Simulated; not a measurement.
Reaction (formal exchange of groups at a B–O bond): `CCOBS` + CH₄ → `CBS` + `CCO`

Computed with an electronic-structure code on PBE0-D4/def2-TZVP structures; ΔE is electronic, products minus reactants. CCSD(T)/CBS is the MP2 limit (def2-TZVPP, def2-QZVPP) plus CCSD(T) − MP2 in def2-TZVPP, frozen cores. This one scheme is used for every species. DFT in def2-TZVPP. B3LYP here is the variant with VWN-RPA as its local correlation; programs differ in this. One conformer a species, not always the lowest.

Problem. Is it downhill or uphill in electronic energy at CCSD(T)/CBS, and by how much? (Best estimate.)

Solution. The program gave: Uphill: ΔE = +30.4 kcal/mol.

Problem. What do these levels give: PBE-D4, PBE0-D4, B3LYP-D4, ωB97M-V, PBE0, B3LYP, SCS-MP2/def2-TZVPP, CCSD/def2-TZVPP, CCSD(T)/def2-TZVPP, MP2/def2-QZVPP, SCS-MP2/def2-QZVPP, CCSD/CBS(def2)? (Best estimate.)

Solution. Computed: PBE-D4 29.5, PBE0-D4 29.5, B3LYP-D4 31.6, ωB97M-V 30.6, PBE0 29.1, B3LYP 31.1, SCS-MP2/def2-TZVPP 31.4, CCSD/def2-TZVPP 30.7, CCSD(T)/def2-TZVPP 30.8, MP2/def2-QZVPP 31.0, SCS-MP2/def2-QZVPP 31.2, CCSD/CBS(def2) 30.2 kcal/mol.

Largest T1 diagnostic among the species: 0.013.

Wall times of runs on species here (5 to 12 atoms): PBE-D4/def2-TZVPP single point (4 runs), 0.3 to 2.7 s each on 2 to 4 threads; PBE0-D4/def2-TZVP vibrational analysis (3 runs), 1.7 to 63 s each on 2 threads. The processor was Arm Neoverse V1 (where recorded). Some hosts were shared, and the program was a development build.
